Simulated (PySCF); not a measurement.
Geometries of 3 isomers of C2H7BBrN, from PBE0-D3(BJ)/def2-SVP geometry optimisation, gas phase in PySCF 2.14.0. One conformer each, no zero-point energy, no frequencies.

Question: Which isomer lies lowest at this level?
A.
```xyz
12
angstrom
C      0.152    0.678   -1.114
N      0.169   -0.185    0.048
C     -0.940    0.032    0.947
B      1.189   -1.114    0.219
Br     1.263   -2.300    1.744
H     -0.771    0.529   -1.700
H      1.013    0.462   -1.758
H      0.191    1.741   -0.817
H     -0.874   -0.646    1.806
H     -1.900   -0.142    0.431
H     -0.943    1.072    1.317
H      2.072   -1.212   -0.592
```
B.
```xyz
12
angstrom
C      1.969   -0.634   -0.176
C      0.763   -0.571    0.402
B     -0.218    0.665    0.271
N     -1.574    0.169   -0.478
Br    -0.932    1.291    2.075
H      2.638   -1.493   -0.059
H      2.348    0.198   -0.782
H      0.458   -1.431    1.020
H      0.202    1.607   -0.375
H     -2.011   -0.594    0.044
H     -1.366   -0.159   -1.425
H     -2.250    0.934   -0.528
```
C.
```xyz
12
angstrom
C     -1.062   -0.023    0.281
C     -0.263    1.176   -0.217
B      1.293    1.097    0.000
N      1.935    0.018    0.593
Br     2.408    2.585   -0.588
H     -2.142    0.097    0.104
H     -0.756   -0.954   -0.225
H     -0.931   -0.178    1.365
H     -0.439    1.342   -1.295
H     -0.618    2.107    0.259
H      2.937   -0.025    0.727
H      1.429   -0.793    0.924
```

Answer: C. That is `CCB(N)Br`, 20.6 kcal/mol below the next.

| SMILES | atoms numbered as above | E (Eh) | relative (kcal/mol) | relative (kJ/mol) | dipole (D) |
| --- | --- | --- | --- | --- | --- |
| CCB(N)Br | [CH3:1][CH2:2][B:3]([NH2:4])[Br:5] | -2733.37304 | 0.0 | 0.0 | 2.82 |
| CN(C)BBr | [CH3:1][N:2]([CH3:3])[BH:4][Br:5] | -2733.34025 | 20.6 | 86.1 | 3.03 |
| C=C[B@@H-]([NH3+])Br | [CH2:1]=[CH:2][B@@H-:3]([NH3+:4])[Br:5] | -2733.31033 | 39.4 | 164.7 | 6.19 |

Time and hardware: 3 timed runs behind this (PBE0-D3(BJ)/def2-SVP geometry optimisation; inputs of 12 atoms) needed 18 to 62 s of wall time each, on one thread of various Arm Neoverse and Intel Xeon processors. The hosts were shared with other jobs, which can slow a run.
